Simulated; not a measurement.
Species: the carbon ion C5+. Configuration: 1s1 (the NIST ground configuration). Calculated with a radial shooting solver on a logarithmic mesh with Libxc functionals: scalar-relativistic Kohn-Sham, r2SCAN, spin-polarised, spherical densities, finite nucleus; open shells are filled with parallel spins first; meta-GGA in the generalised Kohn-Sham scheme; Fermi nuclear charge, rms radius 2.4702 fm.

Radial electron density D(r) = 4 pi r^2 rho(r):

r (bohr),D(r) (e/bohr)
0.01537,0.1713
0.01652,0.1951
0.0179,0.2251
0.01923,0.2558
0.02083,0.2945
0.02239,0.3337
0.02406,0.3777
0.02607,0.4326
0.02801,0.4880
0.03035,0.5567
0.03261,0.6255
0.03533,0.7104
0.03796,0.7947
0.04113,0.8976
0.0442,0.9988
0.04788,1.121
0.05145,1.240
0.05574,1.382
0.0599,1.518
0.06437,1.661
0.06973,1.827
0.07494,1.981
0.08118,2.156
0.08724,2.314
0.0945,2.488
0.1016,2.639
0.11,2.796
0.1182,2.925
0.1281,3.048
0.1376,3.137
0.1479,3.201
0.1602,3.239
0.1722,3.239
0.1865,3.199
0.2005,3.124
0.2172,3.000
0.2334,2.851
0.2528,2.650
0.2717,2.440
0.2943,2.183
0.3163,1.937
0.3426,1.658
0.3682,1.410
0.3957,1.172
0.4286,0.9269
0.4606,0.7302
0.499,0.5418
0.5363,0.4011
0.5809,0.2762
0.6243,0.1902
0.6763,0.1201
0.7268,0.07606
0.7873,0.04345
0.8461,0.02496
0.9166,0.01269
0.985,0.006510

D(r) has 1 maximum, at r = 0.167 bohr.

Timing: the run behind this needed 0.05 s (wall time) on one thread (processor not recorded).
